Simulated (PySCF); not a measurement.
## Ra⁺ (radium, charge +1) across methods

[Rn] 6d1, 2D determinant (an excited configuration). Calculation: PySCF 2.14, in ANO-RCC-VTZP; the spin-free X2C one-electron Hamiltonian (Gaussian nucleus).

```
method   E (hartree)  mean ε 6p α (eV)  mean ε 6p β (eV)  mean ε 6d α (eV)  Σ⟨r²⟩ (bohr²)   ⟨S²⟩
  PBE0     -24979.95           -23.443           -23.146            -6.784          79.03  0.751
   LDA     -24965.74           -22.084           -21.873            -6.232          79.11  0.750
r2SCAN     -24980.09           -22.340           -22.115            -6.304          79.08  0.752
   PBE     -24980.37           -21.888           -21.648            -6.251          79.13  0.751
   UHF  -24973.29567           -27.035           -26.572            -7.863          80.07  0.753
```

Spin-orbit coupling, absent here, splits the open shell strongly.
